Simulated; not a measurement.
Results of a calculation; reference values are marked as such.
All-electron atom: Tm4+ in [Xe] 4f(5/2: 6, 7/2: 4) 6p(1/2: 1, 3/2: 0) (not the ground configuration). Code: a radial shooting solver on a logarithmic mesh with Libxc functionals. Model: Dirac Kohn-Sham, relativistic LDA (MacDonald-Vosko exchange, VWN5 correlation), spin-unpolarised, spherical densities, finite nucleus; Fermi nuclear charge, rms radius 5.2256 fm.

Normalised radial functions P(r) = r R(r) (large component), r in bohr:

| r | 4d5/2 | 5s1/2 | 4f7/2 |
|---|---|---|---|
| 0.0038 | 0.0004 | 0.1388 | 0.0000 |
| 0.005948 | 0.0014 | 0.1696 | 0.0000 |
| 0.00931 | 0.0049 | 0.1811 | 0.0000 |
| 0.01469 | 0.0167 | 0.1417 | 0.0002 |
| 0.02299 | 0.0523 | 0.0195 | 0.0011 |
| 0.03628 | 0.1509 | -0.1750 | 0.0053 |
| 0.05678 | 0.3651 | -0.2861 | 0.0229 |
| 0.08887 | 0.6897 | -0.0742 | 0.0865 |
| 0.1402 | 0.8416 | 0.3584 | 0.2722 |
| 0.2195 | 0.2523 | 0.2103 | 0.6414 |
| 0.3462 | -0.9825 | -0.5315 | 1.0821 |
| 0.5419 | -1.4565 | -0.2081 | 1.2038 |
| 0.8482 | -0.7985 | 0.9179 | 0.8856 |
| 1.338 | -0.1664 | 0.9363 | 0.4179 |
| 2.095 | -0.0105 | 0.2762 | 0.1142 |
| 3.278 | -0.0001 | 0.0209 | 0.0133 |
| 5.173 | 0.0000 | 0.0002 | 0.0003 |
| 8.096 | 0.0000 | 0.0000 | 0.0000 |

4d5/2: eigenvalue -237.23 eV, 1 radial node at r = 0.243 bohr, <r> = 0.570 bohr, 90 % of the charge inside 0.855 bohr. 5s1/2: eigenvalue -110.14 eV, 4 radial nodes at r = 0.0242, 0.0961, 0.250, 0.588 bohr, <r> = 1.16 bohr, 90 % of the charge inside 1.66 bohr. 4f7/2: eigenvalue -69.593 eV, 0 radial nodes, <r> = 0.687 bohr, 90 % of the charge inside 1.14 bohr.

The run behind this took 0.25 s (wall time) on one thread (processor not recorded).
